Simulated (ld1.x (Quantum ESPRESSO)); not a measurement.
plutonium: ultrasoft pseudisation with PBE, fully relativistic reference atom.

plutonium (Pu), ultrasoft, made with ld1.x (Quantum ESPRESSO) 7.5 (PBE, fully relativistic). Core [Xe] 4f14 5d10, reference 5f6 6s2 6p6 6d0 7s2 7p0. Waves: 6s (bound): rcut 1.80, rcutus 2.15 bohr; 7s (bound): rcut 1.80, rcutus 2.15 bohr; 6p (bound): rcut 2.90, rcutus 3.05 bohr; 7p (bound, empty): rcut 2.90, rcutus 3.05 bohr; 6d (bound, empty): rcut 4.10, rcutus 4.35 bohr; 6d channel at 0.6 Ry: rcut 4.10, rcutus 4.35 bohr; 5f (bound): rcut 1.45, rcutus 1.85 bohr; 5f channel at 1.35 Ry: rcut 1.45, rcutus 1.85 bohr. Local part: all-electron potential smoothed inside 3.70 bohr (lloc = -1). Core correction: Bessel-smoothed model core inside 0.90 bohr. Augmentation charge: PSQ, radius 1.30 bohr.

Open shells are filled in proportion to 2j + 1 (rel_dist='average').

All-electron outer shells of the reference configuration (PBE, scalar-relativistic, ld1.x):

```json
{"shell": "5p", "level (eV)": "-223.00", "outermost node (bohr)": "0.39", "outermost maximum (bohr)": "0.67"}
{"shell": "5d", "level (eV)": "-105.97", "outermost node (bohr)": "0.41", "outermost maximum (bohr)": "0.76"}
{"shell": "6s", "level (eV)": "-49.01", "outermost node (bohr)": "0.75", "outermost maximum (bohr)": "1.29"}
{"shell": "6p", "level (eV)": "-22.38", "outermost node (bohr)": "0.85", "outermost maximum (bohr)": "1.56"}
{"shell": "7s", "level (eV)": "-3.85", "outermost node (bohr)": "1.69", "outermost maximum (bohr)": "3.47"}
{"shell": "5f", "level (eV)": "-1.97", "outermost node (bohr)": "0.42", "outermost maximum (bohr)": "0.99"}
{"shell": "6d", "level (eV)": "-1.32", "outermost node (bohr)": "1.03", "outermost maximum (bohr)": "2.48"}
{"shell": "7p", "level (eV)": "-0.96", "outermost node (bohr)": "2.19", "outermost maximum (bohr)": "5.18"}
```

Does the generator finish with these settings?

Yes, a potential is produced and its reference levels are reproduced.

Is the overlap operator S = 1 + Σ q|β⟩⟨β| positive definite (Bessel basis up to 400 Ry)?

Yes: its lowest eigenvalue is 0.08 (p1/2 channel).

Test run stopped at test 1 of 7 (negative rho).

An occupied level of the Bessel-basis test differs from the generator's by 0.02 Ry, so cutoffs and ghosts were not judged.

The calculation behind this needed 3.5 s of wall time on one thread (processor not recorded).
